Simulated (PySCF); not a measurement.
**GeH2(NHiPr)2: computed shieldings and shifts**

GeH2(NHiPr)2, C6H18GeN2, point group C2.

Geometry:
```
atom   x (Å)   y (Å)   z (Å)
 Ge1   0.206  -0.007   0.253
  H2  -0.124   0.333   1.726
  H3   1.705  -0.379   0.156
  N4  -0.153   1.306  -0.983
  C5   0.460   2.624  -1.010
  C6   1.976   2.521  -0.932
  C7  -0.087   3.566   0.062
  H8  -1.158   1.365  -1.128
  H9   0.219   3.068  -1.996
 H10   2.302   2.144   0.052
 H11   2.442   3.507  -1.075
 H12   2.361   1.835  -1.701
 H13   0.155   3.190   1.070
 H14   0.333   4.580  -0.034
 H15  -1.183   3.647  -0.009
 N16  -0.985  -1.279  -0.332
 C17  -1.133  -2.612   0.232
 C18  -1.303  -2.547   1.742
 C19  -0.001  -3.561  -0.159
 H20  -0.970  -1.311  -1.349
 H21  -2.073  -3.029  -0.179
 H22  -0.380  -2.196   2.235
 H23  -1.533  -3.542   2.151
 H24  -2.115  -1.858   2.015
 H25   0.960  -3.211   0.253
 H26  -0.180  -4.582   0.213
 H27   0.106  -3.615  -1.254
```

GIAO calculations in PySCF 2.14 on the PBE0-D3(BJ)/def2-SVP structure: isolated species, non-relativistic, equivalent atoms averaged; basis pcSseg-1 (pcSseg-2 on Ge).

**Question.** Give the isotropic shieldings (ppm) with B3LYP, PBE, PBE0.

**Answer.** 
```csv
atoms,environment,B3LYP,PBE,PBE0
Ge1,"germanium bonded to 2 N, 2 H",1384,1360,1417
N4/N16,"nitrogen bonded to C, Ge, H",202.6,199.6,211.1
C5/C17,"carbon bonded to 2 C, N, H",128.8,128.4,136.2
C6/C7/C18/C19,"carbon bonded to C, 3 H",150.7,151.6,156.5
H2/H3,hydrogen on a germanium bonded to 2 N,25.88,25.30,25.77
H9/H21,"hydrogen on a carbon bonded to 2 C, N",28.21,27.83,28.11
H10/H11/H12/H13/H14/H15/H22/H23/H24/H25/H26/H27,hydrogen on a carbon bonded to C,30.25,30.04,30.15
H8/H20,"hydrogen on a nitrogen bonded to C, Ge",31.41,31.09,31.32
HOMO–LUMO gap (eV),–,6.82,5.07,7.29
```

**Question.** And the chemical shifts, against references computed in the same way?

**Answer.** 
| atoms | nucleus, reference | B3LYP | PBE | PBE0 |
| --- | --- | --- | --- | --- |
| N4/N16 | $^{15}$N, NH3 | 61.0 | 65.4 | 54.6 |
| C5/C17 | $^{13}$C, TMS | 50.4 | 51.6 | 48.2 |
| C6/C7/C18/C19 | $^{13}$C, TMS | 28.6 | 28.4 | 27.9 |
| H2/H3 | $^{1}$H, TMS | 5.50 | 5.89 | 5.49 |
| H9/H21 | $^{1}$H, TMS | 3.18 | 3.37 | 3.15 |
| H10/H11/H12/H13/H14/H15/H22/H23/H24/H25/H26/H27 | $^{1}$H, TMS | 1.14 | 1.15 | 1.12 |

**Question.** Which part of the shielding of Ge1 depends on the functional?

**Answer.** Diamagnetic: B3LYP 2764, PBE 2765, PBE0 2764 ppm; paramagnetic: B3LYP -1381, PBE -1405, PBE0 -1348 ppm. The diamagnetic part, set mainly by inner electrons, hardly moves; the paramagnetic part goes with low-lying magnetically allowed excitations and carries the spread.

Relativistic effects, spin–orbit coupling among them, are left out; they matter for Ge and for the light atoms bonded to it. Experimental scales use liquid or dissolved standards, which lie at an offset from isolated NH3 (liquid NH3: subtract about 20 ppm).

Wall time of the runs with 27 atoms in the input: B3LYP/pcSseg-1 Ge:pcSseg-2 NMR shielding, 49 s; PBE/pcSseg-1 Ge:pcSseg-2 NMR shielding, 65 s; PBE0/pcSseg-1 Ge:pcSseg-2 NMR shielding, 67 s. They ran on 2 threads of Intel Xeon Platinum 8375C. The times give a sense of scale, and aren't a controlled comparison. The hosts were shared with other jobs, which can slow a run.
